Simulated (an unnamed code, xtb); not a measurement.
One start, two levels: InI3 (intended: SMILES [I][In]([I])[I]), every atom displaced at random, sigma 0.20 A.

```xyz
4

In     0.0266     0.1667     0.4033
I      0.1436     1.0206    -2.4357
I      2.0095     0.6208     1.4799
I     -2.1798    -1.8080     0.5525
```
Charge 0, spin multiplicity 1.

With GFN2-xTB in xtb the first stationary point (minimum) lies 267.1 kJ/mol below the start; the intended bonds are there; point group D3h.

What does PBE0/def2-TZVP with def2 ECPs, restricted in the unnamed code give from the same start?

The same connectivity: the first stationary point (minimum) lies 161.8 kJ/mol below the start; the intended bonds are there; point group D3h.
Bond lengths (Å): In1–I2 2.641, In1–I3 2.641, In1–I4 2.641; angles (°): I2–In1–I3 120.0, I2–In1–I4 120.0, I3–In1–I4 120.0.  Bonds are judged by distance (1.2 times the sum of covalent radii, 1.32 for bridging hydrogen, 1.5 where pieces are held stiffly; atoms across a flat four-ring of two O, N, S or halogen bridges, and doubly bridged s-block atoms, are not joined).
